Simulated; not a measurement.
```yaml
crystal:
  periodic: [false, false, false]
  atoms:
    - {symbol: B, position_ang: [-0.742010, 1.206047, 0.772896]}
    - {symbol: C, position_ang: [-0.750120, 0.450859, 0.120127]}
    - {symbol: C, position_ang: [0.133857, -0.006643, 0.043424]}
    - {symbol: O, position_ang: [0.020667, -0.671081, -0.545115]}
    - {symbol: C, position_ang: [0.718537, -1.121643, -0.665107]}
    - {symbol: H, position_ang: [-0.052551, 1.420746, 1.181859]}
    - {symbol: H, position_ang: [-1.443769, 1.591300, 0.863587]}
    - {symbol: H, position_ang: [-1.117885, 0.057967, 0.343970]}
    - {symbol: H, position_ang: [-1.011658, 0.627721, -0.554492]}
    - {symbol: H, position_ang: [0.705914, 0.385982, -0.211023]}
    - {symbol: H, position_ang: [0.404354, -0.206324, 0.735150]}
    - {symbol: H, position_ang: [1.199781, -0.889916, -0.984203]}
    - {symbol: H, position_ang: [0.940286, -1.359843, 0.004351]}
    - {symbol: H, position_ang: [0.673068, -1.892905, -1.127444]}
basis:
  gaussian: {orbitals: def2-TZVPD}
hamiltonian: {xc: {name: r2SCAN0}}
accuracy: high
output: {forces: true}
```

```sh
$ dft run in.yaml --threads 4 --pin off --events-out ev --progress --plain --max-ram 10444MiB
```

Output, abridged:

```
Functional definition: r2SCAN0
3856 factors; integrals over basis functions are off by at most 3.8e-9 eV
mean field evaluation 1: about -5817.8098 eV, gradient 1.7e2 eV
mean field evaluation 2: about -5639.5114 eV, gradient 3.0e2 eV
mean field evaluation 4: about -5861.0139 eV, gradient 1.7e1 eV
mean field evaluation 8: about -5861.9553 eV, gradient 1.2e0 eV
mean field evaluation 16: about -5861.9574 eV, gradient 7.5e-5 eV
mean field -5861.95743948 eV, -215.4229625233 hartree, gradient 8.1e-8 eV, S^2 0.000000; 0 other end points of the search recorded, 1 dependent functions left out
reference -5861.95744074 eV, -215.4229625696 hartree; 20, 20 occupied and 248, 248 virtual orbitals, 3856 factors
Total energy: -5861.95744074 eV, -215.4229625696 hartree
Atom 0 at    -0.742010     1.206047     0.772896 Å, force    -0.293387    31.744515    26.696113 eV/Å
Atom 1 at    -0.750120     0.450859     0.120127 Å, force    14.319167    46.548941   -33.732588 eV/Å
Atom 2 at     0.133857    -0.006643     0.043424 Å, force    21.279206    35.665771    40.002147 eV/Å
Atom 3 at     0.020667    -0.671081    -0.545115 Å, force  -119.234346    -6.564592   -47.700380 eV/Å
Atom 4 at     0.718537    -1.121643    -0.665107 Å, force    47.873192   -92.254301   -11.731462 eV/Å
Atom 5 at    -0.052551     1.420746     1.181859 Å, force    18.666625     6.860240    12.331372 eV/Å
Atom 6 at    -1.443769     1.591300     0.863587 Å, force   -22.690080    14.275391     4.439581 eV/Å
Atom 7 at    -1.117885     0.057967     0.343970 Å, force   -61.399245   -61.987016    34.888238 eV/Å
Atom 8 at    -1.011658     0.627721    -0.554492 Å, force   -13.479768     7.973814   -29.231351 eV/Å
Atom 9 at     0.705914     0.385982    -0.211023 Å, force    28.829236    23.040209    -9.906850 eV/Å
Atom 10 at     0.404354    -0.206324     0.735150 Å, force    11.281930    -8.171989    27.804558 eV/Å
Atom 11 at     1.199781    -0.889916    -0.984203 Å, force    60.134107    28.524281   -37.833800 eV/Å
Atom 12 at     0.940286    -1.359843     0.004351 Å, force    15.285074   -14.200367    30.651602 eV/Å
Atom 13 at     0.673068    -1.892905    -1.127444 Å, force    -0.571710   -11.454896    -6.677182 eV/Å
Dipole moment:    -0.046096    -0.203350    -0.222438 e Å
```

(1) What is wrong with this run?

## Answers

(1) The geometry is squeezed to about two thirds of its size. The run converged. The result belongs to that input, not to the molecule as meant.
